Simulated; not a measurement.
Co(trop)3 (C₂₁H₁₅CoO₆), 43 atoms. Hardware: 4 threads of AMD EPYC 7R13 on a shared host and a share (37 GiB) of an NVIDIA H100 80GB HBM3.

Correlated methods freeze 32 core orbitals; core or outer-core shells of Co are correlated, in sets that lack core-valence functions. Single mean-field runs in def2-SVP, def2-TZVP are fitted with def2-universal-jkfit.

(1) How many basis functions does each of these runs have, and roughly what does it cost? r2SCAN-D4/def2-TZVP, charge 0 triplet, energy, from earlier orbitals; ωB97M-V/def2-TZVP, charge 0 quintet, energy, from earlier orbitals; PBE0-D4/def2-TZVP, charge 0 quintet, energy, from earlier orbitals; MP2/def2-SVP, charge 0 triplet, energy, from earlier orbitals; PBE0-D4/def2-TZVP, charge 1 doublet at the geometry of the charge 0 singlet, energy; PBE0-D4/def2-SVP, charge 0 singlet, energy, from earlier orbitals; PBE-D4/def2-TZVP, charge -1 doublet at the geometry of the charge 0 singlet, energy, from earlier orbitals; r2SCAN-D4/def2-TZVP, charge -1 doublet at the geometry of the charge 0 singlet, energy, from earlier orbitals; CAM-B3LYP-D4/def2-TZVP, charge 0 triplet, energy, from earlier orbitals; MP2/def2-SVP, charge 0 quintet, energy, from earlier orbitals; r2SCAN-D4/def2-TZVP, charge 1 doublet at the geometry of the charge 0 singlet, energy, from earlier orbitals; r2SCAN-D4/def2-SVP, charge 0 quintet, relaxation, 6 steps.

Answers

(1) Other jobs shared the machine, so times can vary by a factor of up to 3. A dash marks memory too small to be measured apart from the calling script's.

```csv
run,functions,fitting or Cholesky vectors,wall time,peak host memory (GiB)
"PBE0-D4/def2-SVP, charge 0 singlet, energy, from earlier orbitals",484,2571,7.5 s,–
"MP2/def2-SVP, charge 0 quintet, energy, from earlier orbitals",484,4949,11 s,–
"MP2/def2-SVP, charge 0 triplet, energy, from earlier orbitals",484,4947,14 s,–
"r2SCAN-D4/def2-TZVP, charge 1 doublet at the geometry of the charge 0 singlet, energy, from earlier orbitals",972,2571,16 s,1.9
"r2SCAN-D4/def2-TZVP, charge 0 triplet, energy, from earlier orbitals",972,2571,18 s,2
"PBE0-D4/def2-TZVP, charge 0 quintet, energy, from earlier orbitals",972,2571,21 s,1.7
"PBE0-D4/def2-TZVP, charge 1 doublet at the geometry of the charge 0 singlet, energy",972,2571,24 s,1.8
"PBE-D4/def2-TZVP, charge -1 doublet at the geometry of the charge 0 singlet, energy, from earlier orbitals",972,2571,26 s,1.7
"ωB97M-V/def2-TZVP, charge 0 quintet, energy, from earlier orbitals",972,2571,31 s,2.5
"CAM-B3LYP-D4/def2-TZVP, charge 0 triplet, energy, from earlier orbitals",972,2571,33 s,1.7
"r2SCAN-D4/def2-SVP, charge 0 quintet, relaxation, 6 steps",484,2571,48 s,–
"r2SCAN-D4/def2-TZVP, charge -1 doublet at the geometry of the charge 0 singlet, energy, from earlier orbitals",972,2571,61 s,2
```
